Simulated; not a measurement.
Rn I, 86 electrons, occupied as [Xe] 4f14 5d9 6s2 6p6 6d1 (not the ground configuration).

All-electron calculation, Dirac Kohn-Sham, PBE, spin-unpolarised, spherical densities, point nucleus; open shells fill j = l - 1/2 first. Program: a radial shooting solver on a logarithmic mesh with Libxc functionals.

Energy parts (eV):
part                       energy
total                  -642720.62
kinetic                 763017.90
electron-nucleus      -1638070.38
Hartree                 243864.95
exchange-correlation    -11533.09

Orbitals (lengths in bohr, moments of r in powers of bohr; r(max) is where P^2 peaks):
| orbital | occ. | eigenvalue (eV) | <r> | r(max) | <r^4> | <1/r> |
|---|---|---|---|---|---|---|
| 1s1/2 | 2 | -98466.99 | 0.01503 | 0.009113 | 2.778e-07 | 109.5 |
| 2s1/2 | 2 | -17921.82 | 0.06249 | 0.05362 | 0.00003899 | 27.30 |
| 2p1/2 | 2 | -17238.59 | 0.05102 | 0.03889 | 0.00002274 | 27.21 |
| 2p3/2 | 4 | -14486.89 | 0.06045 | 0.04708 | 0.00003892 | 21.08 |
| 3s1/2 | 2 | -4403.119 | 0.1625 | 0.1510 | 0.001397 | 9.983 |
| 3p1/2 | 2 | -4094.319 | 0.1532 | 0.1403 | 0.001201 | 9.884 |
| 3p3/2 | 4 | -3471.892 | 0.1703 | 0.1568 | 0.001780 | 8.274 |
| 3d3/2 | 4 | -2972.804 | 0.1475 | 0.1212 | 0.001149 | 8.175 |
| 3d5/2 | 6 | -2842.554 | 0.1526 | 0.1257 | 0.001290 | 7.830 |
| 4s1/2 | 2 | -1058.164 | 0.3563 | 0.3379 | 0.02962 | 4.258 |
| 4p1/2 | 2 | -922.2425 | 0.3563 | 0.3347 | 0.03079 | 4.145 |
| 4p3/2 | 4 | -765.7687 | 0.3915 | 0.3674 | 0.04450 | 3.590 |
| 4d3/2 | 4 | -546.4522 | 0.3923 | 0.3569 | 0.04922 | 3.401 |
| 4d5/2 | 6 | -517.3107 | 0.4033 | 0.3666 | 0.05473 | 3.280 |
| 4f5/2 | 6 | -231.0370 | 0.4041 | 0.3186 | 0.06978 | 2.976 |
| 4f7/2 | 8 | -223.9901 | 0.4099 | 0.3230 | 0.07369 | 2.930 |
| 5s1/2 | 2 | -211.4812 | 0.7674 | 0.7200 | 0.6148 | 1.827 |
| 5p1/2 | 2 | -162.1294 | 0.8084 | 0.7480 | 0.7808 | 1.712 |
| 5p3/2 | 4 | -129.0782 | 0.8905 | 0.8209 | 1.153 | 1.510 |
| 5d3/2 | 4 | -58.0460 | 1.042 | 0.9150 | 2.412 | 1.267 |
| 5d5/2 | 5 | -53.4690 | 1.075 | 0.9409 | 2.741 | 1.223 |
| 6s1/2 | 2 | -27.8839 | 1.802 | 1.617 | 19.52 | 0.7272 |
| 6p1/2 | 2 | -15.5991 | 2.095 | 1.819 | 38.29 | 0.6189 |
| 6p3/2 | 4 | -11.3066 | 2.382 | 2.043 | 65.58 | 0.5367 |
| 6d3/2 | 1 | -0.5999 | 6.830 | 3.921 | 8220 | 0.2038 |
| 6d5/2 | 0 | -0.5251 | 7.484 | 4.473 | 11210 | 0.1844 |
| 7s1/2 | 0 | -2.3850 | 5.610 | 4.589 | 2131 | 0.2240 |
| 7p1/2 | 0 | -1.0254 | 8.151 | 6.849 | 9567 | 0.1509 |
| 7p3/2 | 0 | -0.8519 | 9.124 | 7.780 | 14420 | 0.1333 |

The highest occupied level is 6d3/2 at -0.600 eV. The configuration is held as typed, so some empty levels lie below it. The density falls to 0.001 e/bohr^3 at r = 4.61 bohr.

Run on one thread of a shared host, so times are rough (Arm Neoverse V2): 0.23 s of CPU time, 0.23 s wall, 15 iterations on 2728 mesh points.
